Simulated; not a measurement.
Reaction (redistribution): `CN[SiH](N)S` + `C[SiH](F)[SiH2]N` → `CN[SiH](C)N` + `N[SiH2][SiH](F)S`

Computed with an electronic-structure code on PBE0-D4/def2-TZVP structures; ΔE is electronic, products minus reactants. CCSD(T)/CBS adds triple-zeta CCSD(T) − MP2 to the extrapolated MP2 energy (def2 sets, frozen cores). Each species was taken in one conformer, which may not be the lowest.

```csv
species,CCSD/def2-TZVPP energy (Eh)
`CN[SiH](N)S`,-839.02975
`C[SiH](F)[SiH2]N`,-775.43275
`CN[SiH](C)N`,-480.51182
`N[SiH2][SiH](F)S`,-1133.94966
```

Problem. Work out ΔE.

Solution. ΔE = (-480.51182) + (-1133.94966) − (-839.02975) − (-775.43275) = 0.00102 Eh = +2.7 kJ/mol. CCSD(T)/CBS gives +1.1 kJ/mol.

Largest T1 diagnostic among the species: 0.012.

The D4 term adds −3.3 kJ/mol with B3LYP and −1.8 kJ/mol with PBE0; it sums over pairs of atoms, weighted by their polarisabilities, and B3LYP, whose exchange is more repulsive, gets the larger term. In def2-TZVPP, CCSD(T) changes the Hartree–Fock value by −7.8 kJ/mol (the triples alone add −1.6 kJ/mol) and MP2 changes it by −8.6 kJ/mol.

B3LYP here is the variant with VWN-RPA as its local correlation; programs differ in this.

Wall times of runs on species here (11 to 15 atoms): PBE0-D4/def2-TZVPP single point (4 runs), 3.7 to 4.1 s each; CCSD(T)/def2-TZVPP single point (4 runs), 3.5 to 14 min each. They ran on 4 threads of Arm Neoverse V1 or Arm Neoverse V2. The hosts were shared, and the program was a development build.
